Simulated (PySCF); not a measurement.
WCp(NO)2Cl, C5H5ClN2O2W (singlet state).
Structure used (PBE0-D3(BJ)/def2-SVP), in Å, numbered top down from 1:
```
atom  x, y, z in Å
W1    -0.0633   -0.0834   -0.9324
C2    -1.2910    0.0170    1.1266
C3    -0.2438    0.9896    1.1307
C4     0.9972    0.2991    1.1104
C5     0.7225   -1.1035    1.0938
C6    -0.6851   -1.2634    1.1014
H7    -2.3606    0.2215    1.1376
H8    -0.3756    2.0707    1.1621
H9     1.9853    0.7579    1.1238
H10    1.4601   -1.9046    1.0758
H11   -1.2150   -2.2123    1.0369
N12    1.5033    0.0940   -1.8479
O13    2.5832    0.2863   -2.2447
N14   -0.7635    1.3504   -1.8135
O15   -1.1817    2.3711   -2.1920
Cl16  -1.1066   -1.9245   -2.0020
```

Level of theory: PySCF, PBE0-D3(BJ)/def2-SVP geometry optimisation, gas phase, def2 core potentials past Kr.

Q: Which atoms are bound to W1, and at what distances?

A: 8 atoms: N14 1.823 Å, N12 1.823 Å, C3 2.332 Å, C4 2.333 Å, Cl16 2.371 Å, C2 2.399 Å, C5 2.401 Å, C6 2.432 Å. The nearest atom not counted as bound is O15, at 2.98 Å (others tie with it).

Q: List the angles at W1, the widest 15.

A: 
```json
{"angle": "C5–W1–N14", "degrees": "150.2", "distance of the outer atoms (Å)": "4.08"}
{"angle": "C2–W1–N12", "degrees": "150.1", "distance of the outer atoms (Å)": "4.08"}
{"angle": "C4–W1–Cl16", "degrees": "136.2", "distance of the outer atoms (Å)": "4.37"}
{"angle": "C3–W1–Cl16", "degrees": "136.2", "distance of the outer atoms (Å)": "4.36"}
{"angle": "C6–W1–N14", "degrees": "133.4", "distance of the outer atoms (Å)": "3.92"}
{"angle": "C6–W1–N12", "degrees": "133.4", "distance of the outer atoms (Å)": "3.92"}
{"angle": "C4–W1–N14", "degrees": "118.0", "distance of the outer atoms (Å)": "3.57"}
{"angle": "C3–W1–N12", "degrees": "117.8", "distance of the outer atoms (Å)": "3.57"}
{"angle": "N12–W1–Cl16", "degrees": "103.1", "distance of the outer atoms (Å)": "3.30"}
{"angle": "N14–W1–Cl16", "degrees": "102.9", "distance of the outer atoms (Å)": "3.30"}
{"angle": "C5–W1–Cl16", "degrees": "101.2", "distance of the outer atoms (Å)": "3.69"}
{"angle": "C2–W1–Cl16", "degrees": "101.2", "distance of the outer atoms (Å)": "3.69"}
{"angle": "C2–W1–N14", "degrees": "100.7", "distance of the outer atoms (Å)": "3.27"}
{"angle": "C5–W1–N12", "degrees": "100.6", "distance of the outer atoms (Å)": "3.27"}
{"angle": "C3–W1–N14", "degrees": "92.1", "distance of the outer atoms (Å)": "3.01"}
```

Q: Describe the arrangement about W1 in numbers.

A: Angles from 34.1° to 150.2°. Some of the bound atoms are bonded to each other. The W–C distances aren't all alike: 2.332 to 2.432 Å.

Q: What are the other bond lengths?

A: C2–C3, C4–C5 1.429 Å; C2–C6, C3–C4, C5–C6 1.418 Å; N12–O13, N14–O15 1.166 Å. (A selection.)

Q: Give some angles away from the centre.

A: W1–C2–C3 69.9°, W1–C2–C6 74.2°, C3–C2–C6 107.6°, W1–C3–C2 75.0°, W1–C3–C4 72.3°, C2–C6–C5 108.8°, W1–N12–O13 169.2°.

Q: What are the rotational constants (commonest isotopes, rigid rotor)?

A: A = 896.3, B = 781.4, C = 716.2 MHz: an asymmetric top.

Point group: Cs (tolerance 0.08 Å). Charge 0, singlet. Stationary, but not proved a minimum.

Cost: the PBE0-D3(BJ)/def2-SVP geometry optimisation behind this (16 atoms in its input) took 6.6 min of wall time on one thread of Arm Neoverse V2, with a peak memory of 0.98 GiB. The host was shared with other jobs.
